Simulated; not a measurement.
# Molecular dynamics of FH8NSi2

Input:

```yaml
crystal:
  periodic: [false, false, false]
  atoms:
    - { symbol: Si, position_ang: [-0.6148, -0.358, -0.4741] }
    - { symbol: F, position_ang: [1.2551, -0.3639, -1.1981] }
    - { symbol: H, position_ang: [-0.8457, -1.0917, -1.7127] }
    - { symbol: H, position_ang: [-2.0013, 0.1263, -0.1873] }
    - { symbol: Si, position_ang: [0.2155, -1.118, 1.5348] }
    - { symbol: H, position_ang: [1.072, 0.8264, -1.2632] }
    - { symbol: "N", position_ang: [0.0411, 1.6071, -0.9328] }
    - { symbol: H, position_ang: [-0.0025, -0.157, 2.6257] }
    - { symbol: H, position_ang: [-0.5019, -2.3421, 1.9067] }
    - { symbol: H, position_ang: [1.6442, -1.4358, 1.5535] }
    - { symbol: H, position_ang: [-0.4359, 2.0661, -1.6901] }
    - { symbol: H, position_ang: [0.1742, 2.2406, -0.1626] }
magnetization:
  spin_polarized: true
basis:
  gaussian: { orbitals: "6-31G" }
hamiltonian:
  xc: pbe0
  dispersion: d4
md:
  timestep: 0.5
  n_steps: 150
  ensemble: nve
  temperature: 100.0
  initial_velocities: maxwell_boltzmann
  seed: 306898
```

Launched with:

```bash
$ dft run input.yaml --threads 1 --pin off --max-ram 2048MiB --backend cpu --events-out ev --progress --plain --runs-dir out
```

It starts from a rough guess of a transition structure, not a stationary point.

Output, in part (step lines, the closing report, with atoms numbered from 0):

```
md step     0: t =     0.00 fs  T =   100.0 K  F+E_penalty+E_count = -20077.41379157 eV  E_kin = 0.129260 eV  conserved = -20077.28453157 eV  (26 SCF iters)
md step     1: t =     0.50 fs  T =   108.3 K  F+E_penalty+E_count = -20077.42451110 eV  E_kin = 0.140032 eV  conserved = -20077.28447896 eV  (25 SCF iters)
md step     2: t =     1.00 fs  T =   127.0 K  F+E_penalty+E_count = -20077.44861674 eV  E_kin = 0.164118 eV  conserved = -20077.28449847 eV  (25 SCF iters)
md step     3: t =     1.50 fs  T =   155.6 K  F+E_penalty+E_count = -20077.48577318 eV  E_kin = 0.201160 eV  conserved = -20077.28461268 eV  (25 SCF iters)
md step     4: t =     2.00 fs  T =   192.9 K  F+E_penalty+E_count = -20077.53417978 eV  E_kin = 0.249365 eV  conserved = -20077.28481522 eV  (24 SCF iters)
md step     5: t =     2.50 fs  T =   236.4 K  F+E_penalty+E_count = -20077.59070387 eV  E_kin = 0.305623 eV  conserved = -20077.28508126 eV  (25 SCF iters)
md step     6: t =     3.00 fs  T =   283.1 K  F+E_penalty+E_count = -20077.65131282 eV  E_kin = 0.365911 eV  conserved = -20077.28540145 eV  (25 SCF iters)
md step     7: t =     3.50 fs  T =   329.2 K  F+E_penalty+E_count = -20077.71132094 eV  E_kin = 0.425503 eV  conserved = -20077.28581753 eV  (25 SCF iters)
[... lines left out ...]
Total energy: -20078.02769804 eV, -737.8539085269 hartree
Atom 0 at    -0.460771    -0.451702    -0.512198 Å, force     1.055573     0.046853     0.285066 eV/Å
Atom 1 at     1.155513    -0.404315    -1.304696 Å, force    -1.188190     0.261724     0.213927 eV/Å
Atom 2 at    -1.056071    -1.617447    -1.240419 Å, force     0.129529    -0.173800    -0.371105 eV/Å
Atom 3 at    -1.770479     0.214610    -0.104143 Å, force     0.143805     0.470141    -0.352864 eV/Å
Atom 4 at     0.172490    -1.176159     1.643907 Å, force    -0.182319     0.357698     0.160282 eV/Å
Atom 5 at     0.865277     1.914530    -1.452724 Å, force     2.735863    -0.351025    -1.038925 eV/Å
Atom 6 at     0.016486     1.898153    -0.999802 Å, force    -2.825861     0.594532     1.575734 eV/Å
Atom 7 at    -0.067174    -0.105394     2.691563 Å, force    -0.098447    -0.048004    -0.095755 eV/Å
Atom 8 at    -0.667376    -2.356896     2.013849 Å, force    -0.264890    -0.111092     0.073264 eV/Å
Atom 9 at     1.565455    -1.605512     1.862549 Å, force     0.577448    -0.146069    -0.103738 eV/Å
Atom 10 at    -0.681790     2.306377    -1.630312 Å, force    -0.047716    -0.297188     0.448765 eV/Å
Atom 11 at     0.041038     2.431012    -0.108687 Å, force    -0.034794    -0.603770    -0.794652 eV/Å
Dipole moment:    -0.262849     0.988019    -0.175179 e Å
```

The steps, from the saved trajectory:

| time (fs) | T (K) | potential energy less start (eV) | conserved less start (meV/atom) |
| --- | --- | --- | --- |
| 0.0 | 100 | 0.000 | 0.00 |
| 2.5 | 236 | -0.177 | -0.05 |
| 5.0 | 410 | -0.405 | -0.32 |
| 7.5 | 259 | -0.203 | 0.21 |
| 10.0 | 483 | -0.499 | -0.32 |
| 12.5 | 249 | -0.192 | 0.03 |
| 15.0 | 455 | -0.462 | -0.20 |
| 17.5 | 334 | -0.301 | 0.16 |
| 20.0 | 561 | -0.603 | -0.56 |
| 22.5 | 289 | -0.245 | 0.01 |
| 25.0 | 399 | -0.389 | -0.16 |
| 27.5 | 282 | -0.235 | -0.04 |
| 30.0 | 439 | -0.445 | -0.54 |
| 32.5 | 308 | -0.269 | 0.00 |
| 35.0 | 510 | -0.533 | -0.23 |
| 37.5 | 372 | -0.351 | 0.09 |
| 40.0 | 515 | -0.543 | -0.53 |
| 42.5 | 273 | -0.223 | 0.04 |
| 45.0 | 438 | -0.441 | -0.33 |
| 47.5 | 305 | -0.263 | 0.21 |
| 50.0 | 570 | -0.614 | -0.50 |
| 52.5 | 327 | -0.292 | 0.08 |
| 55.0 | 533 | -0.566 | -0.51 |
| 57.5 | 325 | -0.290 | 0.07 |
| 60.0 | 496 | -0.518 | -0.50 |
| 62.5 | 237 | -0.176 | 0.14 |
| 65.0 | 540 | -0.576 | -0.58 |
| 67.5 | 360 | -0.335 | 0.03 |
| 70.0 | 507 | -0.532 | -0.44 |
| 72.5 | 308 | -0.268 | 0.10 |
| 75.0 | 570 | -0.614 | -0.53 |

The run went to its last step. The conserved energy stayed within 0.73 meV per atom of its start (net change -0.53 meV per atom), so the integration is sound. The system heated up, since it started high on the potential surface and ran downhill. A run of 0.075 ps of so small a system gives no equilibrium averages. The orbitals stay closed-shell, which can raise the energy where a bond breaks towards radicals; this wasn't checked here. Limits of this set-up: no polarisation functions.

The step under study would form Si1–N7, F2–H6 and break Si1–F2, H6–N7. These pairs go: Si1–N7 2.12 → 2.45 Å, F2–H6 1.21 → 2.34 Å, Si1–F2 2.01 → 1.80 Å, H6–N7 1.33 → 0.96 Å. In the last frame they stand as before the step (other bonds may differ from the relaxed reactants and products). It ends as FH5Si2 + H3N. Pairs count as bonded within 1.25 times the sum of covalent radii (0.12 Å more for H–H).

Last frame:

```xyz
12
Properties=species:S:1:pos:R:3
Si -0.461 -0.452 -0.512
F 1.155 -0.404 -1.305
H -1.056 -1.617 -1.240
H -1.770 0.215 -0.104
Si 0.172 -1.176 1.644
H 0.865 1.915 -1.453
N 0.017 1.898 -1.000
H -0.067 -0.105 2.692
H -0.667 -2.357 2.014
H 1.565 -1.605 1.863
H -0.682 2.306 -1.630
H 0.041 2.431 -0.109
```

Run time: 19 min on 1 thread of Arm Neoverse N1 (shared host), peak memory 0.19 GiB.
